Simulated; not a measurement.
Consider the formal exchange of groups at a Ge–N bond: `C=C[N](C)[GeH3]` + `CO[SiH3]` → `CO[SiH2][GeH3]` + `C=CNC`.

Program: an electronic-structure code. Geometries: PBE0-D4/def2-TZVP. ΔE: electronic, gas phase. CCSD(T)/CBS is the MP2 limit (def2-TZVPP, def2-QZVPP) plus CCSD(T) − MP2 in def2-TZVPP, frozen cores. Functionals use def2-TZVPP. HSE06 is defined as in plane-wave codes. For Ge outer-core shells are correlated without core-valence functions, which leaves a few kJ/mol of doubt a bond. Scalar relativity is left out up to krypton. Each species was taken in one conformer, which may not be the lowest.

Problem. Is it downhill or uphill in electronic energy at CCSD(T)/CBS, and by how much? (An estimate is asked.)

Solution. The calculation gave: Nearly level: ΔE = +0.5 kJ/mol.

Problem. What do these levels give: LDA (SPW92), revPBE-D4, HSE06-D4, ωB97X-V, ωB97M-V, PBE-QIDH, BLYP, r2SCAN, HF/def2-SVP, MP2/def2-SVP, CCSD/def2-SVP, HF/CBS(def2)? (Estimate.)

Solution. Computed: LDA (SPW92) -15.1, revPBE-D4 -13.0, HSE06-D4 -15.0, ωB97X-V -2.6, ωB97M-V -2.8, PBE-QIDH -2.4, BLYP -15.2, r2SCAN -11.2, HF/def2-SVP 3.9, MP2/def2-SVP 14.5, CCSD/def2-SVP 6.1, HF/CBS(def2) 4.6 kJ/mol.

Largest T1 diagnostic among the species: 0.012.

At CCSD(T), def2-SVP lies +6.8 kJ/mol from the extrapolated value and def2-TZVPP +4.2 kJ/mol. Leaving LDA and LC-ωPBE aside and taking each functional with its dispersion term where it has one, the values, not all of them listed here, spread over 17.7 kJ/mol, from PBE-D4 to B2PLYP. LDA lies +6.9 kJ/mol from PBE without D4. From BLYP to BHLYP (50 % exact exchange), in def2-TZVPP and without D4, ΔE moves by +10.9 kJ/mol.

Wall times of runs on species here (9 to 14 atoms): revPBE-D4/def2-TZVPP single point (4 runs), 1.8 to 2.8 s each; PBE0-D4/def2-TZVPP single point (4 runs), 2.6 to 4.1 s each; wB97M-V/def2-TZVPP single point (4 runs), 10 to 14 s each; CCSD(T)/def2-TZVPP single point (4 runs), 40 s to 14 min each. They ran on 2 to 4 threads of Arm Neoverse V1 or Arm Neoverse V2 (where recorded). Some hosts were shared, and the program was a development build.
